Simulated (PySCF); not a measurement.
C3H6BF. Atoms are numbered in the order given.

```xyz
11

B     -0.3586     0.9001     0.9159
C      0.4474    -0.3230     0.3443
C     -0.3586    -1.2194    -0.5529
C     -0.0827    -1.4835    -1.8422
H      0.7383    -0.8861     1.2693
H      1.3968     0.0032    -0.1299
H     -1.2647    -1.6647    -0.1021
H      0.8059    -1.0607    -2.3405
H     -0.7343    -2.1339    -2.4459
F      0.2618     2.0611     1.1400
H     -1.5420     0.8478     1.2149
```
Charge 0, spin multiplicity 1.

Geometry optimised at PBE-D3(BJ)/def2-SVP. The structure was generated by enumeration, and PubChem lists no compound with its InChIKey, so it may never have been made. The values are those of a single conformer.

Computed with B3LYP/def2-TZVP run with PySCF.

ESP charges are fitted to the potential on shells at 1.4 to 2.0 van der Waals radii. Atomic charges (e):

```json
[
 {"atom": "B1", "meta-Löwdin": "0.39", "Löwdin": "-0.48", "IAO": "0.46", "ESP fit": "0.57"},
 {"atom": "C2", "meta-Löwdin": "-0.33", "Löwdin": "?", "IAO": "-0.43", "ESP fit": "-0.31"},
 {"atom": "C3", "meta-Löwdin": "-0.08", "Löwdin": "-0.19", "IAO": "-0.11", "ESP fit": "0.05"},
 {"atom": "C4", "meta-Löwdin": "-0.27", "Löwdin": "-0.22", "IAO": "-0.32", "ESP fit": "-0.57"},
 {"atom": "H5", "meta-Löwdin": "0.14", "Löwdin": "?", "IAO": "0.17", "ESP fit": "0.10"},
 {"atom": "H6", "meta-Löwdin": "0.12", "Löwdin": "?", "IAO": "0.15", "ESP fit": "0.11"},
 {"atom": "H7", "meta-Löwdin": "0.11", "Löwdin": "?", "IAO": "0.14", "ESP fit": "0.08"},
 {"atom": "H8", "meta-Löwdin": "0.11", "Löwdin": "0.12", "IAO": "0.14", "ESP fit": "0.22"},
 {"atom": "H9", "meta-Löwdin": "0.12", "Löwdin": "0.12", "IAO": "0.15", "ESP fit": "0.20"},
 {"atom": "F10", "meta-Löwdin": "-0.28", "Löwdin": "?", "IAO": "-0.31", "ESP fit": "-0.30"},
 {"atom": "H11", "meta-Löwdin": "-0.02", "Löwdin": "0.05", "IAO": "-0.02", "ESP fit": "-0.16"}
]
```

**Question.** Complete the blanks. (Estimate from the structure and the level; the computed values follow.)

**Answer.** 
- C2, Löwdin: -0.22
- H5, Löwdin: 0.19
- H6, Löwdin: 0.16
- H7, Löwdin: 0.15
- F10, Löwdin: 0.31

Computed Mayer and Wiberg (Löwdin basis) orders of the bonds:
```
bond    Mayer  Wiberg
------  -----  ------
B1–C2    1.01    1.27
C2–C3    0.97    1.22
C3–C4    1.93    2.17
C2–H5    0.91    0.76
C2–H6    0.95    0.80
C3–H7    0.95    0.82
C4–H8    0.96    0.89
C4–H9    0.96    0.90
B1–F10   1.19    2.10
B1–H11   0.99    0.91
```
